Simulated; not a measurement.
Reactions of CH7BrO2Si2 (`C[Si](O)(Br)O[SiH3]`).

Computed with an electronic-structure code on PBE0-D4/def2-TZVP structures; ΔE is electronic, products minus reactants. CCSD(T)/CBS is the MP2 limit (def2-TZVPP, def2-QZVPP) plus CCSD(T) − MP2 in def2-TZVPP, frozen cores. This one scheme is used for every species. Functionals use def2-TZVPP. B3LYP here is the variant with VWN-RPA as its local correlation; programs differ in this. def2 core potentials past Kr. For Br, Ge, In, Sn, Ti outer-core shells are correlated without core-valence functions, which leaves a few kJ/mol of doubt a bond. Scalar relativity is left out up to krypton. Each species was taken in one conformer, which may not be the lowest.

```csv
reaction,PBE-D4 (kJ/mol),B2PLYP (kJ/mol),B3LYP-D4 (kJ/mol),PBE0-D4 (kJ/mol)
`C[Si](O)(Br)O[SiH3]` + `CS[Si]O` → `CS[Si]O[SiH3]` + `C[Si](O)(O)Br`,11,11,11,12
`C[Si](O)(Br)O[SiH3]` + `[SiH3][NH][AlH][Cl]` → `[SiH3][N]([SiH3])[AlH][Cl]` + `C[Si](O)(O)Br`,41,55,53,44
`C[Si](O)(Br)O[SiH3]` + `[SH][Ti]([Cl])([Cl])[Cl]` → `C[S][Ti]([Cl])([Cl])[Cl]` + `O[SiH](Br)O[SiH3]`,59,58,60,63
`C[Si](O)(Br)O[SiH3]` + `[Br][InH][Br]` → `[CH3][In]([Br])[Br]` + `O[SiH](Br)O[SiH3]`,23,17,23,26
`C[Si](O)(Br)O[SiH3]` + `[CH3][SnH2][Cl]` → `[CH3][SnH]([SiH3])[Cl]` + `C[Si](O)(O)Br`,52,77,75,60
`C[Si](O)(Br)O[SiH3]` + `[F][GeH]([F])[F]` → `[F][Ge]([F])([F])[SiH3]` + `C[Si](O)(O)Br`,53,80,76,65
`C[Si](O)(Br)O[SiH3]` + `BO` → `BO[SiH3]` + `C[Si](O)(O)Br`,24,22,26,25
`C[Si](O)(Br)O[SiH3]` + `B[SiH2]F` → `O[Si](F)(Br)O[SiH3]` + `B[SiH2]C`,-1,-2,0,-3
```

**Question.** Give the CCSD(T)/CBS values in the same order. (An estimate is asked.)

**Answer.** The calculation gave: 14, 49, 60, 18, 73, 80, 25, -2 kJ/mol.

Largest T1 diagnostic: 0.026, for `[SH][Ti]([Cl])([Cl])[Cl]`, so its coupled-cluster energy is less sure.

Wall times of runs on species here (4 to 13 atoms): PBE-D4/def2-TZVPP single point (20 runs), 0.75 to 17 s each on 2 to 8 threads, plus one NVIDIA H100 GPU for 3 of the runs; PBE0-D4/def2-TZVP vibrational analysis (17 runs), 13 s to 3.7 min each on 2 to 8 threads, plus one NVIDIA H100 GPU for 2 of the runs. They ran on various AMD EPYC, Arm Neoverse and Intel Xeon processors (where recorded). Some hosts and some GPUs were shared, and the program was a development build.
